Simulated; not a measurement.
`[OH][In]([F])[Br]` + `CCN` → `[OH][InH][Br]` + `CC(N)F`  (formal exchange of groups at the In–F bond)

Computed with an electronic-structure code on PBE0-D4/def2-TZVP structures; ΔE is electronic, products minus reactants. CCSD(T)/CBS adds triple-zeta CCSD(T) − MP2 to the extrapolated MP2 energy (def2 sets, frozen cores). Functionals use def2-TZVPP. def2 core potentials past Kr. For Br, In outer-core shells are correlated without core-valence functions, which leaves a few kJ/mol of doubt a bond. Scalar relativity is left out up to krypton. Each species was taken in one conformer, which may not be the lowest.

`[OH][In]([F])[Br]`:

Z-matrix (Å, degrees):
```
In
O 1 1.959
Br 1 2.434 2 126.0
F 1 1.929 2 115.7 3 180.0
H 2 0.962 1 112.2 3 0.0
```

`CCN`:

```xyz
10

C    -0.178    0.200   -1.039
C     0.592    0.063    0.266
N    -0.187   -0.363    1.417
H     0.473    0.524   -1.856
H    -0.983    0.935   -0.942
H    -0.631   -0.753   -1.328
H     1.063    1.018    0.517
H     1.412   -0.650    0.135
H    -0.618   -1.262    1.237
H    -0.942    0.289    1.592
```

`[OH][InH][Br]`:

```xyz
5

O     1.433   -0.305   -0.179
In   -0.477    0.119    0.071
Br   -1.844   -1.586   -1.044
H     2.021    0.331    0.237
H    -1.133    1.442    0.915
```

`CC(N)F`:

Z-matrix (Å, degrees):
```
C
C 1 1.506
H 1 1.093 2 110.0
H 1 1.090 2 110.1 3 -119.9
H 1 1.090 2 110.3 3 119.5
N 2 1.409 1 112.2 3 57.8
F 2 1.415 1 107.3 3 -65.5
H 2 1.094 1 111.6 3 -179.6
H 6 1.011 2 112.2 1 -179.3
H 6 1.012 2 111.8 1 -56.1
```

```tsv
species	BLYP-D4 energy (Eh)
`[OH][In]([F])[Br]`	-2940.11736
`CCN`	-135.16597
`[OH][InH][Br]`	-2840.79122
`CC(N)F`	-234.46515
```

Problem. Work out ΔE.

Solution. ΔE = (-2840.79122) + (-234.46515) − (-2940.11736) − (-135.16597) = 0.02696 Eh = +70.8 kJ/mol. CCSD(T)/CBS gives +76.2 kJ/mol.

Largest T1 diagnostic among the species: 0.014.

From BLYP to BHLYP (50 % exact exchange), in def2-TZVPP and without D4, ΔE moves by −6.6 kJ/mol. At CCSD(T), def2-SVP lies −9.2 kJ/mol from the extrapolated value and def2-TZVPP −7.3 kJ/mol.

Wall-clock times of runs on species here (5 to 10 atoms): BLYP-D4/def2-TZVPP single point (4 runs), 0.95 to 2.2 s each; PBE0-D4/def2-TZVPP single point (4 runs), 1.2 to 3.1 s each; CCSD(T)/def2-SVP single point (4 runs), 1.2 to 3.9 s each; PBE0-D4/def2-TZVP relaxation (4 runs), 7.5 to 22 s each; CCSD(T)/def2-TZVPP single point (4 runs), 19 s to 1.7 min each; PBE0-D4/def2-TZVP vibrational analysis (4 runs), 43 s to 1.9 min each. They ran on 2 threads of Arm Neoverse V2 (where recorded). Some hosts were shared, and the program was a development build.
